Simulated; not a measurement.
Reactions of Ge2H8N2O (`[NH2][GeH2][O][GeH2][NH2]`).

Computed with an electronic-structure code on PBE0-D4/def2-TZVP structures; ΔE is electronic, products minus reactants. CCSD(T)/CBS is the MP2 limit (def2-TZVPP, def2-QZVPP) plus CCSD(T) − MP2 in def2-TZVPP, frozen cores. This one scheme is used for every species. Functionals use def2-TZVPP. B3LYP here is the variant with VWN-RPA as its local correlation; programs differ in this. For Ge outer-core shells are correlated without core-valence functions, which leaves a few kJ/mol of doubt a bond. Scalar relativity is left out up to krypton. One conformer a species, not always the lowest.

| reaction | CCSD(T)/CBS(def2) (kJ/mol) |
| --- | --- |
| `[NH2][GeH2][O][GeH2][NH2]` + `C#CC` → `CC#[C][GeH2][NH2]` + `[NH2][GeH2][OH]` | ? |
| `[NH2][GeH2][O][GeH2][NH2]` + `FCS` → `[NH2][GeH2][S]CF` + `[NH2][GeH2][OH]` | ? |
| `[NH2][GeH2][O][GeH2][NH2]` + `N=CO` → `N=[C](O)[GeH2][NH2]` + `[NH2][GeH2][OH]` | ? |
| `[NH2][GeH2][O][GeH2][NH2]` + `N[SiH2]N` → `N[SiH2][NH][GeH2][NH2]` + `[NH2][GeH2][OH]` | 36 |
| `[NH2][GeH2][O][GeH2][NH2]` + `N[SiH](O)Cl` → `[NH2][GeH2][O][SiH](N)Cl` + `[NH2][GeH2][OH]` | 0 |
| `[NH2][GeH2][O][GeH2][NH2]` + H₂O → `[NH2][GeH2][OH]` + `[NH2][GeH2][OH]` | 33 |
| `[NH2][GeH2][O][GeH2][NH2]` + `C=O` → `[NH2][GeH2][CH]=O` + `[NH2][GeH2][OH]` | 85 |
| `[NH2][GeH2][O][GeH2][NH2]` + H₂ → `[NH2][GeH3]` + `[NH2][GeH2][OH]` | 47 |
| `[NH2][GeH2][O][GeH2][NH2]` → `[NH2][GeH]` + `[NH2][GeH2][OH]` | 144 |
| `[NH2][GeH2][O][GeH2][NH2]` + `N[SiH](O)F` → `[NH2][GeH2][O][SiH](N)F` + `[NH2][GeH2][OH]` | 2 |

Q: Fill in the missing values. (Best estimate.)

A: Computed: `[NH2][GeH2][O][GeH2][NH2]` + `C#CC` → `CC#[C][GeH2][NH2]` + `[NH2][GeH2][OH]`: +38.9 kJ/mol; `[NH2][GeH2][O][GeH2][NH2]` + `FCS` → `[NH2][GeH2][S]CF` + `[NH2][GeH2][OH]`: +4.4 kJ/mol; `[NH2][GeH2][O][GeH2][NH2]` + `N=CO` → `N=[C](O)[GeH2][NH2]` + `[NH2][GeH2][OH]`: +77.6 kJ/mol.

Largest T1 diagnostic: 0.015, for `C=O`.

Wall times of runs on species here (2 to 14 atoms): PBE0-D4/def2-TZVPP single point (20 runs), 0.05 to 9.5 s each on 2 to 4 threads, plus one NVIDIA H100 GPU for 4 of the runs; PBE0-D4/def2-TZVP vibrational analysis (12 runs), 0.15 s to 2.2 min each on 2 to 4 threads. They ran on various AMD EPYC, Arm Neoverse and Intel Xeon processors (where recorded). Some hosts and some GPUs were shared, so the times are rough. The program was a development build.
